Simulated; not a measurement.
Reactions of Cl2FHSSi, SMILES `F[Si](S)(Cl)Cl`.

Calculated with an electronic-structure code (gas phase, PBE0-D4/def2-TZVP geometries, no zero-point term in ΔE). CCSD(T)/CBS adds triple-zeta CCSD(T) − MP2 to the extrapolated MP2 energy (def2 sets, frozen cores). This one scheme is used for every species, atoms too. Functionals use def2-TZVPP. No spin–orbit coupling; open shells (•) take unrestricted orbitals. Spin–orbit coupling would lower the free atoms: a little for Cl. def2 core potentials past Kr. Bonds to In, Ti, W are less sure, by a few kJ/mol each and by 10 to 20 or more in all where they break to atoms, as the def2 sets lack core-valence functions. Scalar relativity is left out up to krypton. Each species was taken in one conformer, which may not be the lowest.

| reaction | B2PLYP (kJ/mol) | CCSD(T)/CBS(def2) (kJ/mol) |
| --- | --- | --- |
| `F[Si](S)(Cl)Cl` + `N[SiH]1SS1` → `S[SiH](Cl)Cl` + `N[Si]1(F)SS1` | 7 | 8 |
| `F[Si](S)(Cl)Cl` + `OC(F)[SiH3]` → `F[SiH](Cl)Cl` + `OC(F)[SiH2]S` | -11 | -10 |
| `F[Si](S)(Cl)Cl` + `O[SiH2]O` → `O[SiH2]O[Si](F)(Cl)Cl` + H₂S | -73 | -73 |
| `F[Si](S)(Cl)Cl` + `[NH2][Ti]([OH])([F])[Cl]` → `S[Si](Cl)(Cl)Cl` + `[NH2][Ti]([OH])([F])[F]` | 40 | 40 |
| `F[Si](S)(Cl)Cl` + acetic acid → `CC(=O)O[Si](F)(Cl)Cl` + H₂S | -30 | -31 |
| `F[Si](S)(Cl)Cl` + `CC[Si]S` → `S[Si](S)(Cl)Cl` + `CC[Si]F` | 27 | 25 |
| `F[Si](S)(Cl)Cl` + `COCC=N` → `CO[Si](F)(S)Cl` + `N=CCCl` | -35 | -37 |
| `F[Si](S)(Cl)Cl` + `[O]=[W]([OH])([F])=[S]` → `F[Si](F)(S)Cl` + `[O]=[W]([OH])(=[S])[Cl]` | -59 | -60 |
| `F[Si](S)(Cl)Cl` + Cl• → `F[Si]([S])(Cl)Cl`• + HCl | -50 | -49 |
| `F[Si](S)(Cl)Cl` + `C[O][InH][CH3]` → `CO[Si](F)(Cl)Cl` + `[CH3][InH][SH]` | -124 | -122 |

Largest T1 diagnostic: 0.024, for `[NH2][Ti]([OH])([F])[Cl]`.

Wall-clock times of runs on species here (2 to 12 atoms): PBE0-D4/def2-TZVPP single point (29 runs), 0.2 to 22 s each on 2 to 4 threads, plus one NVIDIA H100 GPU for 3 of the runs; PBE0-D4/def2-TZVP vibrational analysis (23 runs), 1.5 s to 6.8 min each on 2 to 4 threads, plus one NVIDIA H100 GPU for one of the runs. They ran on various AMD EPYC, Arm Neoverse and Intel Xeon processors (where recorded). Some hosts and some GPUs were shared, and the program was a development build.
